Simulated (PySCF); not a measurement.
Precursor series Hf CH3-Br. All species are isolated molecules in the gas phase. One relaxed conformer stands for each flexible species; it need not be the lowest.

Computed with PBE-D3(BJ)/def2-TZVP // r2SCAN-D4/def2-SVP in PySCF. 

```
species                                     HOMO–LUMO gap (eV)  mean distance from the central atom to its bonded neighbours (Å)   HOMO (eV)
------------------------------------------  ------------------  ----------------------------------------------------------------  ----------
0 of 4 CH3 replaced by Br                                 4.68                                                             2.218       -6.07
2 of 4 CH3 replaced by Br                                 4.35                                                             2.348  (withheld)
3 of 4 CH3 replaced by Br ([Hf(CH3)(Br)3])                4.42                                                             2.413  (withheld)
4 of 4 CH3 replaced by Br ([Hf(Br)4])               (withheld)                                                             2.479       -7.65
```

Question: What belongs in the gaps?

Answer: 
- 2 of 4 CH3 replaced by Br, HOMO (eV): -6.82
- 3 of 4 CH3 replaced by Br ([Hf(CH3)(Br)3]), HOMO (eV): -7.25
- 4 of 4 CH3 replaced by Br ([Hf(Br)4]), HOMO–LUMO gap (eV): 4.48
